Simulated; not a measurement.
Input (PBE0/def2-TZVPD):

Input:
```yaml
crystal:
  periodic: [false, false, false]
  atoms:
    - {symbol: Zn, position_ang: [0.00000000, 0.00000000, 0.00000000]}
    - {symbol: F, position_ang: [-0.00000000, -0.00000000, -1.77902517]}
    - {symbol: F, position_ang: [0.00000000, 0.00000000, 1.77902517]}
basis:
  gaussian:
    orbitals: def2-TZVPD
hamiltonian:
  xc: {name: PBE0}
total_charge: 1
magnetization: {spin_polarized: true, initial_magnetization: 1}
output: {forces: true}
```

End of the output:

```
integrals: 0.05 GiB planned
931 factors; their error is unknown
mean field: 0.63 GiB planned
mean field evaluation 1: about -53799.7847 eV, gradient 1.1e2 eV
mean field evaluation 2: about -53577.2564 eV, gradient 2.8e2 eV
mean field evaluation 4: about -53829.4698 eV, gradient 3.3e1 eV
mean field evaluation 8: about -53832.3733 eV, gradient 3.3e-1 eV
mean field evaluation 16: about -53832.4840 eV, gradient 6.5e-5 eV
mean field evaluation 32: about -53831.2704 eV, gradient 1.3e0 eV
mean field -53832.48396283 eV, -1978.3072966659 hartree, gradient 1.6e-5 eV, S^2 0.761201; 5 other end points of the search recorded, 0 dependent functions left out
the calculation of the forces begins
reference -53832.48401346 eV, -1978.3072985266 hartree; 24, 23 occupied and 107, 108 virtual orbitals, 931 factors
Total energy: -53832.48401346 eV, -1978.3072985266 hartree
Atom 0 at     0.000000     0.000000     0.000000 Å, force    -0.000000     0.000000    -0.000000 eV/Å
Atom 1 at    -0.000000    -0.000000    -1.779025 Å, force     0.000000    -0.000000     0.189200 eV/Å
Atom 2 at     0.000000     0.000000     1.779025 Å, force     0.000000     0.000000    -0.189200 eV/Å
Dipole moment:    -0.000000    -0.000000     0.000000 e Å
```

The spin state was set by rule; other spins were not relaxed.
